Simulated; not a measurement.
Values are calculated unless marked as measured or tabulated.
Correlation energies from several functionals, in hartree. Species: Rg [Rn] 5f14 6d10 7s1; Cr [Ar] 3d5 4s1; Rf4+ [Rn] 5f14. Code: a radial shooting solver on a logarithmic mesh with Libxc functionals. Model: non-relativistic Kohn-Sham, r2SCAN, spin-polarised, spherical densities, point nucleus; meta-GGA in the generalised Kohn-Sham scheme. Every spin shell is full or empty, so the densities are truly spherical. Functionals are evaluated on that one density, not self-consistently.

[
 {"functional": "PW92", "Rg": "-12.087", "Cr": "-1.9384", "Rf4+": "-11.044"},
 {"functional": "PZ", "Rg": "-12.104", "Cr": "-1.9282", "Rf4+": "-11.059"},
 {"functional": "Wigner", "Rg": "-6.0202", "Cr": "-1.1094", "Rf4+": "-5.4705"},
 {"functional": "Chachiyo", "Rg": "-11.968", "Cr": "-1.9015", "Rf4+": "-10.937"},
 {"functional": "PBE", "Rg": "-7.3524", "Cr": "-0.98538", "Rf4+": "-6.6563"},
 {"functional": "PBEsol", "Rg": "-8.1644", "Cr": "-1.1373", "Rf4+": "-7.4003"},
 {"functional": "AM05", "Rg": "-11.470", "Cr": "-1.7768", "Rf4+": "-10.472"},
 {"functional": "OP (B88)", "Rg": "-6.1179", "Cr": "-0.96855", "Rf4+": "-5.5864"},
 {"functional": "revTPSS", "Rg": "-7.3960", "Cr": "-1.0043", "Rf4+": "-6.6959"},
 {"functional": "B95", "Rg": "-9.1883", "Cr": "-1.1552", "Rf4+": "-8.3554"},
 {"functional": "Tao-Mo", "Rg": "-7.2239", "Cr": "-0.92602", "Rf4+": "-6.5402"}
]

Cost: 3 timed runs behind this took 0.24 to 0.59 s of wall time each, on one thread (processor not recorded).
